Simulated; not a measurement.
Results of a calculation; reference values are marked as such.
Species: Cm2+. Configuration: [Rn] 5f8 (the NIST ground configuration). Level of theory: Dirac Kohn-Sham, PBE, spin-unpolarised, spherical densities, finite nucleus; open shells are shared between the two j in proportion to 2j + 1; Fermi nuclear charge, rms radius 5.8153 fm (a radial shooting solver on a logarithmic mesh with Libxc functionals).

Unscreened Slater integrals over Kohn-Sham orbitals (hartree). Large and small components are both included.

integral           value
F0(5f7/2,5f7/2)  0.70904
F2(5f7/2,5f7/2)  0.34391
F4(5f7/2,5f7/2)  0.22185
F6(5f7/2,5f7/2)  0.16192
F0(5f7/2,5f5/2)  0.72082
F2(5f7/2,5f5/2)  0.35024
F4(5f7/2,5f5/2)  0.22616
G2(5f7/2,5f5/2)  0.34976
G4(5f7/2,5f5/2)  0.22592
G6(5f7/2,5f5/2)  0.16500
F0(5f7/2,6p3/2)  0.56894
F2(5f7/2,6p3/2)  0.25005
G2(5f7/2,6p3/2)  0.16975
G4(5f7/2,6p3/2)  0.12355
F0(5f7/2,6p1/2)  0.63255
G4(5f7/2,6p1/2)  0.16319
F0(5f5/2,5f5/2)  0.73312
F2(5f5/2,5f5/2)  0.35718
F4(5f5/2,5f5/2)  0.23096
F0(5f5/2,6p3/2)  0.57454
F2(5f5/2,6p3/2)  0.24846
G2(5f5/2,6p3/2)  0.16329
G4(5f5/2,6p3/2)  0.11968
F0(5f5/2,6p1/2)  0.64026
G2(5f5/2,6p1/2)  0.22390
F0(6p3/2,6p3/2)  0.50748
F2(6p3/2,6p3/2)  0.27702
F0(6p3/2,6p1/2)  0.54348
G2(6p3/2,6p1/2)  0.27570
F0(6p1/2,6p1/2)  0.59224

Run time: the calculation behind this took 0.26 s on one thread of Arm Neoverse N1. The host was shared, so the time is rough.
